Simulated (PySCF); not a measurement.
The multiplicity was assumed; other spin states weren't computed. The geometry has S4 symmetry (within 0.05 Å) and had no frequency check at the DFT level, so a distortion to lower symmetry isn't ruled out.

B3LYP has the VWN-RPA correlation part, as in Gaussian. Delta-SCF ions had no search for a lower state. 

**C4CuF12 (charge -1) (charge -1, multiplicity 1)**

Level of theory: PySCF with B3LYP-D3(BJ)/def2-SVPD // PBE-D3(BJ)/def2-SVP.

```
Item                                                       Result
----------------------------------------  -----------------------
HOMO                                                     -4.30 eV
vertical detachment energy (Delta-SCF)                    6.20 eV
charge on the central atom (meta-Löwdin)                   0.88 e
total energy                                        -2990.0246 Ha
cost                                      roughly 60 core-minutes
```

Bonded distances (Å): Cu1–C2 2.011, Cu1–C6 2.011, Cu1–C10 2.011, Cu1–C14 2.011, C2–F3 1.374, C2–F4 1.365, C2–F5 1.371, C6–F7 1.374, C6–F8 1.371, C6–F9 1.365, C10–F11 1.365, C10–F12 1.371, C10–F13 1.374, C14–F15 1.374, C14–F16 1.371, C14–F17 1.365. Angles (°): C2–Cu1–C6 90.5, C2–Cu1–C10 169.0, C2–Cu1–C14 90.5, C6–Cu1–C10 90.5, C6–Cu1–C14 169.0, C10–Cu1–C14 90.5, Cu1–C2–F3 111.8, Cu1–C2–F4 113.9, Cu1–C2–F5 114.7, F3–C2–F4 106.1, F3–C2–F5 103.8, F4–C2–F5 105.7, Cu1–C6–F7 111.8, Cu1–C6–F8 114.7, Cu1–C6–F9 113.9, F7–C6–F8 103.8, F7–C6–F9 106.1, F8–C6–F9 105.7, Cu1–C10–F11 113.9, Cu1–C10–F12 114.7, Cu1–C10–F13 111.8, F11–C10–F12 105.7, F11–C10–F13 106.1, F12–C10–F13 103.8, Cu1–C14–F15 111.8, Cu1–C14–F16 114.7, Cu1–C14–F17 113.9, F15–C14–F16 103.8, F15–C14–F17 106.1, F16–C14–F17 105.7.
Charge -1, spin multiplicity 1.
